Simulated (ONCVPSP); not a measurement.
## Which change was made? (Ta, ONCV)

* Element: Ta
* Generator: ONCVPSP 4.0.1
* Type: optimised norm-conserving Vanderbilt (ONCV)
* Functional: PBE
* Relativity: scalar-relativistic
* Frozen core: [Kr] 4d10 4f14
* Valence charge: 13
* Reference configuration: 5s2 5p6 5d2 (charge +3)
* Partial waves: 5s: rc 1.65 bohr, ncon 3, nbas 6, qcut 8.9 1/bohr, 2 projectors, debl 1.2 Ha; 5p: rc 1.40 bohr, ncon 4, nbas 7, qcut 5.7 1/bohr, 2 projectors, debl 0.5 Ha; 5d: rc 1.40 bohr, ncon 4, nbas 8, qcut 7.4 1/bohr, local
* Local potential: the d channel
* Core correction: Teter function, fcfact 6, rcfact 1.75

In the s channel the program set the typed energies aside and used -3.713, 0.050 Ha. In the p channel the program set the typed energies aside and used -2.468, 0.250 Ha.

Cutoffs, loose and tight: the cutoffs (Ha) at which the residual kinetic energy of the hardest occupied pseudo-wave falls to 1 and 0.1 mHa per electron. They do not see the model core or the augmentation charge, which bear on the density cutoff. Test errors are all-electron minus pseudo excitation energies from the reference, over the configurations 5s2 5p6 5d3 6s2; 5s2 5p6 5d3 6s1; 5s2 5p6 5d3; 5s2 5p6 5d2 6s2 6p1; variants that change the core or the reference have their own tests. The largest error is taken over the tests solved by every variant that gives reliable tests at all, those not shown here included: 5s2 5p6 5d3; 5s2 5p6 5d3 6s1; 5s2 5p6 5d3 6s2.

The base gives: outcome: generated, projector energies reset by the program; cutoff, loose: 61 Ha; cutoff, tight: 76 Ha; bound ghosts: none; GHOST(+) flags above zero: none; largest test error (meV): -239.

Task: After one change the result is: outcome: generated, projector energies reset by the program; cutoff, loose: 112 Ha; cutoff, tight: 122 Ha; bound ghosts: none; GHOST(+) flags above zero: s; largest test error (meV): -14. Which change was it?
A. fully relativistic
B. p: qcut 8.5
C. d: rc 0.92
D. core [Kr] 4d10, valence charge 27; reference 4f14 5s2 5p6 5d3 6s2; waves now 5s+6s: rc 1.70 bohr, ncon 4, nbas 8, qcut 6.4 1/bohr, 2 projectors; 5p: rc 1.30 bohr, ncon 4, nbas 7, qcut 5 1/bohr, 1 projector; 5d: rc 2.35 bohr, ncon 3, nbas 8, qcut 8 1/bohr, 2 projectors, debl 1 Ha; 4f: rc 1.15 bohr, ncon 4, nbas 9, qcut 16.7 1/bohr, 3 projectors, debl 0.5 Ha; local potential polynomial inside 1.05 bohr (lpopt 5, dvloc0 6 Ha)

Result: D. The others give: d: rc 0.92 → outcome: failed: ERROR pspot: first pseudo wave function has node, program will stop | p: qcut 8.5 → outcome: generated, projector energies reset by the program; cutoff, loose: 29 Ha; cutoff, tight: 34 Ha; bound ghosts: none; GHOST(+) flags above zero: none; largest test error (meV): -232 | fully relativistic → outcome: generated, projector energies reset by the program, misses its reference levels by 0.50 eV; cutoff, loose: 61 Ha; cutoff, tight: 76 Ha; bound ghosts: none; GHOST(+) flags above zero: none; largest test error (meV): -261.

Run times: 4 timed runs behind this (1 unconverged or failed) lasted 1.1 to 7.9 s of wall time each, on one thread (processor not recorded).
